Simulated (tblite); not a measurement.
Compound: C7H5OPS.
Z-matrix (Å and degrees, GFN2-xTB geometry), rows numbered from 1:
```
C 
C   1  1.2027
C   2  1.4041  1  174.79
P   3  1.7835  2  119.70  1    -0.17
C   4  1.7071  3   92.25  2   179.98
S   5  1.7075  4  119.52  3     0.00
C   3  1.3815  2  122.61  1   179.82
C   7  1.4682  3  124.46  2     0.03
C   8  1.5101  7  115.36  3   179.95
O   8  1.2105  7  122.02  3    -0.06
H   1  1.0486  2  176.20  3  -179.82
H   5  1.0763  4  124.27  3  -179.99
H   9  1.0884  8  110.14  7   -59.47
H   9  1.0866  8  109.38  7  -179.77
H   9  1.0884  8  110.09  7    59.97
```

Level: GFN2-xTB in tblite, geometry and Hessian alike; calculated harmonic values, unscaled, isolated species. This tight-binding method is rough: wavenumbers can miss measured ones by several per cent, in bad cases by 10 to 20. One conformer, not necessarily the lowest.

Harmonic wavenumbers (cm⁻¹): 43.1, 84.0, 123.3, 136.6, 160.5, 173.3, 299.6, 317.4, 350.9, 384.0, 423.5, 445.6, 492.3, 506.8, 591.0, 592.3, 634.3, 656.4, 706.8, 812.1, 843.5, 945.4, 988.1, 994.3, 1008.0, 1121.6, 1161.2, 1223.2, 1369.0, 1430.5, 1450.0, 1461.6, 1716.8, 2227.6, 3021.2, 3026.2, 3058.8, 3112.0, 3399.7.

A = 1264, B = 1101, C = 590.6 MHz; mass 167.980 u (most abundant isotopes); point group Cs, symmetry number 1.

Zero-point energy?

Half the sum of the wavenumbers: 20746 cm⁻¹ = 248.18 kJ/mol.

What is S at 400 K and 1 bar for an ideal gas of classical rigid rotors and harmonic oscillators?

Translation 178.87, rotation 130.64, vibration 172.29: S = 481.8 J/(mol K).

And Cp and H(400 K) − H(0)?

Cp = 199.58 J/(mol K), of which vibrations give 166.33 (their classical limit is 39 R = 324.3); H(400 K) − H(0) = 49.15 kJ/mol without the zero-point energy, 35.85 from vibrations.

Which modes carry the vibrational entropy at 400 K?

43.1 cm⁻¹: 23.82; 84.0 cm⁻¹: 18.30; 123.3 cm⁻¹: 15.14; 136.6 cm⁻¹: 14.31; 160.5 cm⁻¹: 13.00; 173.3 cm⁻¹: 12.38 J/(mol K); the other 33 give 75.35 together.

Blend soft modes into free rotors: weight 1/[1 + (100 cm⁻¹/ν̃)⁴] for the oscillator and the rest for a rotor with moment μB/(μ + B), μ = h/(8π²ν), B = 10⁻⁴⁴ kg m². What vibrational entropy results?

160.70 J/(mol K) in place of 172.29, which changes −T·S at 400 K by +4.64 kJ/mol.

Hindered rotation and anharmonicity are outside this model. Other conformers, if any are populated, would add a mixing term that is left out.
